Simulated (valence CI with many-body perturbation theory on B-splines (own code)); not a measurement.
The numbers below are computed, except where a source is named.
**Ts85+: what the settings do**

Level of theory: valence CI with perturbative core correlation (CI+MBPT): four valence electrons over a frozen Dirac-Fock core [Ar] 3d10, a basis of 6 s, 6 p, 5 d, 3 f, 1 g functions for each j, with the one-electron correlation potential Σ1 (screened to all orders), the two-electron term Σ2, the three-electron term Σ3, Breit, model QED; selected single and double excitations, second order for the rest, scaled by the run's own slope (own B-spline code, finite nucleus).

No measured spectrum was set against this ion. As an estimate, large intervals hold to a few tenths of a per cent, small ones and those within an open d or f shell to about a per cent. The start configuration was taken from a lighter ion of the sequence.

The reference run has the lowest level (4s^2 4p1/2^2) J=0 and an ionisation energy of 8768.06 eV. Its largest variational space holds 9999 state functions.

Levels are named by their leading jj configuration (3d3/2^4 stands for four electrons in 3d with j = 3/2), which in mixed levels can hold well under half, so a name can repeat and another be missing.

Reference levels: (4s^2 4p1/2 4p3/2) J=1 10013700, (4s^2 4p1/2 4p3/2) J=2 10069500, (4s 4p1/2^2 4p3/2) J=2 11796700, (4s 4p1/2^2 4p3/2) J=1 12001200, (4s^2 4p1/2 4d3/2) J=2 12552500, (4s^2 4p1/2 4d3/2) J=1 12851300, (4s 4p1/2^2 4d3/2) J=1 14355500, (4s^2 4p1/2 4d5/2) J=2 14414000, (4s 4p1/2^2 4d3/2) J=2 14422100, (4s^2 4p1/2 4d5/2) J=3 14437000, (4s 4p1/2^2 4d5/2) J=3 16179100, (4s 4p1/2^2 4d5/2) J=2 16301500 cm⁻¹.

Task: Rank these changes by the mean size of the shift of these levels, smallest first.
A. scale of Σ1 1 → 0.8
B. highest l in the core sums 6 → 5
C. Breit term on → off; QED terms on → off

Result: B (55 cm⁻¹), A (1000 cm⁻¹), C (130000 cm⁻¹).

Time and hardware: 4 timed runs behind this took 40 to 43 s of wall time each, on one thread of Arm Neoverse N1. The hosts were shared with other jobs.
